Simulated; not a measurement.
The numbers below are computed, except where a source is named.
All-electron atom: the actinium ion Ac87+ in [He]. Code: a radial shooting solver on a logarithmic mesh with Libxc functionals. Model: scalar-relativistic Kohn-Sham, LB94 model potential, spin-polarised, spherical densities, finite nucleus; Fermi nuclear charge, rms radius 5.6697 fm.

Radial electron density D(r) = 4 pi r^2 rho(r):

| r (bohr) | D(r) (e/bohr) |
|---|---|
| 0.001021 | 16.13 |
| 0.001179 | 19.55 |
| 0.001362 | 23.58 |
| 0.001585 | 28.58 |
| 0.001831 | 34.09 |
| 0.002114 | 40.37 |
| 0.002461 | 47.86 |
| 0.002842 | 55.71 |
| 0.003309 | 64.65 |
| 0.003821 | 73.51 |
| 0.004413 | 82.41 |
| 0.005138 | 91.35 |
| 0.005934 | 98.78 |
| 0.006853 | 104.5 |
| 0.007978 | 107.9 |
| 0.009213 | 108.0 |
| 0.01073 | 104.1 |
| 0.01239 | 96.61 |
| 0.01431 | 85.66 |
| 0.01665 | 71.26 |
| 0.01923 | 56.22 |
| 0.02239 | 40.55 |
| 0.02586 | 27.34 |
| 0.02986 | 16.77 |
| 0.03477 | 8.887 |
| 0.04015 | 4.272 |
| 0.04637 | 1.772 |
| 0.05398 | 0.5820 |

D(r) has 1 maximum, at r = 0.00857 bohr.

The run behind this needed 0.03 s of wall time on one thread (processor not recorded).
